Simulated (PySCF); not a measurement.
Species: 1-cyclopropyl-4-methylbenzene, C10H12.
Bonds: C1–C2, C2–C3 (aromatic), C3–C4 (aromatic), C4–C5 (aromatic), C5–C6, C6–C7, C7–C8, C5–C9 (aromatic), C9–C10 (aromatic), C2–C10 (aromatic), C6–C8. Hydrogens: H11, H12, H13 on C1; H14 on C3; H15 on C4; H16 on C6; H17, H18 on C7; H19, H20 on C8; H21 on C9; H22 on C10.

Theory: PBE0-D3(BJ)/def2-SVP geometry optimisation, gas phase in PySCF.

Q: Give the optimised bond lengths and angles.

A: 
| bond | length (Å) | order |
| --- | --- | --- |
| C1–C2 | 1.501 | single |
| C2–C3, C2–C10 | 1.399 | aromatic |
| C3–C4, C9–C10 | 1.392 | aromatic |
| C4–C5, C5–C9 | 1.400 | aromatic |
| C5–C6 | 1.486 | single |
| C6–C7, C6–C8 | 1.507 | single |
| C7–C8 | 1.492 | single |
| C1–H11, C1–H12, C1–H13 | 1.101 | single |
| C3–H14, C10–H22 | 1.094 | single |
| C4–H15, C9–H21 | 1.094 | single |
| C6–H16 | 1.094 | single |
| C7–H17, C8–H20 | 1.094 | single |
| C7–H18, C8–H19 | 1.093 | single |

Bonds in one row agree within 0.01 Å and their mean is given. Orders are formal, as drawn. A selection of angles:
| angle | degrees |
| --- | --- |
| C1–C2–C3 | 121.3 |
| C3–C2–C10 | 117.4 |
| C2–C3–C4 | 121.4 |
| C3–C4–C5 | 121.1 |
| C4–C5–C6 | 122.6 |
| C4–C5–C9 | 117.5 |
| C6–C5–C9 | 120.0 |
| C5–C6–C7 | 121.3 |
| C7–C6–C8 | 59.3 |
| C6–C7–C8 | 60.3 |

Dihedral angles: C4–C5–C6–C7 36° (synclinal); C5–C6–C7–C8 -110° (anticlinal); C5–C6–C8–C7 110° (anticlinal). The mirror-image conformer, all signs reversed, is as good.

Of the pairs four or more bonds apart, C4···H17 is among the closest relative to their van der Waals radii: 2.83 Å, 98 % of the sum of Bondi's values. The C–C distances run from 1.391 Å (C3–C4, aromatic) to 1.508 Å (C6–C7, drawn single), a spread of 0.117 Å. The 3-membered ring C6–C7–C8 has internal angles of 59.3° to 60.3°. The 6-membered ring C2–C3–C4–C5–C9–C10 has internal angles of 117.4° to 121.4° (sum 720°, against 720° for a flat polygon); it is planar, 0.00 Å rms from its mean plane, widest ring torsion 0°.

Not checked by PBE0-D3(BJ)/def2-SVP frequencies. The numbers are those of one conformer.

The PBE0-D3(BJ)/def2-SVP geometry optimisation behind this (22 atoms in its input) took 2.2 min on one thread (processor not recorded).
